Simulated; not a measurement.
Consider the substitution at a C–C bond: `BC(C)CO` + `NBCN` → `CNBCN` + `BCCO`.

Computed with an electronic-structure code on PBE0-D4/def2-TZVP structures; ΔE is electronic, products minus reactants. CCSD(T)/CBS is the MP2 limit (def2-TZVPP, def2-QZVPP) plus CCSD(T) − MP2 in def2-TZVPP, frozen cores. DFT in def2-TZVPP. B3LYP here is the variant with VWN-RPA as its local correlation; programs differ in this. Each species was taken in one conformer, which may not be the lowest. Close contacts that the SMILES don't draw, and that count in the energies: O···B 1.76 Å in `BC(C)CO`.

```tsv
level	ΔE (kJ/mol)	difference from CCSD(T)/CBS
B3LYP-D4	24.4	-9.0
ωB97X-V	33.1	-0.3
B2PLYP	26.9	-6.5
PBE	35.1	1.7
r2SCAN	34.8	1.4
PBE0	33.6	0.2
HF/def2-TZVPP	-1.7	-35.1
MP2/def2-QZVPP	39.8	6.4
SCS-MP2/def2-QZVPP	31.8	-1.6
CCSD/CBS(def2)	28.1	-5.3
CCSD(T)/CBS	33.4	0
```

Largest T1 diagnostic among the species: 0.011.

In def2-TZVPP, CCSD(T) changes the Hartree–Fock value by +38.1 kJ/mol (the triples alone add +5.3 kJ/mol) and MP2 changes it by +43.6 kJ/mol. The D4 term adds +5.2 kJ/mol with B3LYP and +2.6 kJ/mol with PBE0; it sums over pairs of atoms, weighted by their polarisabilities, and B3LYP, whose exchange is more repulsive, gets the larger term.

CCSD(T)/CBS has its own doubt, a few kJ/mol and more with outer-core shells, so smaller differences from it don't rank the levels.

Wall times of runs on species here (11 to 14 atoms): PBE0-D4/def2-TZVPP single point (4 runs), 1.6 to 3.4 s each; wB97X-V/def2-TZVPP single point (4 runs), 4.2 to 9 s each; PBE0-D4/def2-TZVP relaxation (4 runs), 23 to 65 s each; CCSD(T)/def2-TZVPP single point (4 runs), 72 s to 4.2 min each. They ran on 2 to 4 threads of various Arm Neoverse and Intel Xeon processors. The hosts were shared with other jobs. The program was a development build.
